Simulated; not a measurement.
The numbers below are computed, except where a source is named.
No31+, configuration [Xe] 4f14 5d3.

Level of theory: scalar-relativistic Kohn-Sham, PBE, spin-unpolarised, spherical densities, point nucleus (a radial shooting solver on a logarithmic mesh with Libxc functionals).

Energy parts (hartree):
part                       energy
total                 -36179.9615
kinetic                45133.9800
electron-nucleus      -91491.9479
Hartree                10711.4874
exchange-correlation    -533.4810

Orbitals (lengths in bohr, moments of r in powers of bohr; r(90%) holds 90 % of the orbital's charge):
\begin{tabular}{lrrrrr}
orbital & occ. & eigenvalue (hartree) & <r^4> & r(90%) & <r> \\ \hline
1s & 2 & -5564.081 & 1.093e-07 & 0.0217 & 0.01157 \\
2s & 2 & -1111.534 & 0.00001417 & 0.0763 & 0.04856 \\
2p & 6 & -888.7745 & 0.00001473 & 0.0770 & 0.04691 \\
3s & 2 & -314.3200 & 0.0004978 & 0.185 & 0.1257 \\
3p & 6 & -253.9450 & 0.0006552 & 0.199 & 0.1327 \\
3d & 10 & -210.5296 & 0.0005136 & 0.188 & 0.1214 \\
4s & 2 & -108.3285 & 0.009383 & 0.383 & 0.2684 \\
4p & 6 & -88.57734 & 0.01379 & 0.423 & 0.2936 \\
4d & 10 & -71.93748 & 0.01649 & 0.444 & 0.3019 \\
4f & 14 & -55.47628 & 0.01540 & 0.439 & 0.2883 \\
5s & 2 & -48.19161 & 0.1227 & 0.725 & 0.5193 \\
5p & 6 & -41.16300 & 0.1842 & 0.803 & 0.5737 \\
5d & 3 & -34.64208 & 0.2570 & 0.875 & 0.6191 \\
\end{tabular}

The highest occupied level is 5d at -942.66 eV. For comparison, the ionisation energy in NIST's Atomic Spectra Database is 969 eV (theoretical). In exact Kohn-Sham theory the highest level is minus the ionisation energy, but local and semilocal functionals leave it too shallow, through self-interaction and a potential that decays too fast; potentials with the right tail come closer. Summed over all electrons, <r^2> = 7.589 bohr^2, which gives a Langevin (diamagnetic) susceptibility term of -6.01 x 10^-6 cm^3/mol.

Beside tabulated values, note that spin-unpolarised runs miss the spin-polarisation part of the exchange energy of open shells, and scalar-relativistic runs lack spin-orbit coupling.

The calculation behind this took 0.15 s (wall time) on one thread (processor not recorded).
